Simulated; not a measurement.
Two isomers of CH6BFOSi: A = `FCOB[SiH3]`, B = `FBOC[SiH3]`.

Program: an electronic-structure code. Geometries: PBE0-D4/def2-TZVP. ΔE: electronic, gas phase. CCSD(T)/CBS adds triple-zeta CCSD(T) − MP2 to the extrapolated MP2 energy (def2 sets, frozen cores). DFT in def2-TZVPP. B3LYP here is the variant with VWN-RPA as its local correlation; programs differ in this. Each species was taken in one conformer, which may not be the lowest.

Question: Which isomer does CCSD(T)/CBS put lower? Give the gap. (An estimate is asked.)

Answer: The calculation gave: B, by 214.8 kJ/mol.

Question: Give E(B) − E(A) in kJ/mol with PBE0-D4, B3LYP, MP2/def2-TZVPP, HF/def2-TZVPP, ωB97M-V, r2SCAN-D4, CCSD(T)/def2-TZVPP. (Best estimate.)

Answer: Computed: PBE0-D4 -203.8, B3LYP -212.1, MP2/def2-TZVPP -223.7, HF/def2-TZVPP -216.8, ωB97M-V -214.0, r2SCAN-D4 -209.8, CCSD(T)/def2-TZVPP -211.8. None reverses the order clearly.

Largest T1 diagnostic: 0.014.

From PBE to PBE0 (25 % exact exchange), in def2-TZVPP and without D4, E(B) − E(A) moves by −4.9 kJ/mol.

Wall-clock times of runs on species here (11 atoms): PBE0-D4/def2-TZVPP single point (2 runs), 1.9 to 3 s each; PBE0-D4/def2-TZVP vibrational analysis, 2.7 min. They ran on 4 threads of Arm Neoverse V1 or virtual AMD Turin. The hosts were shared, so the times are rough. The program was a development build.
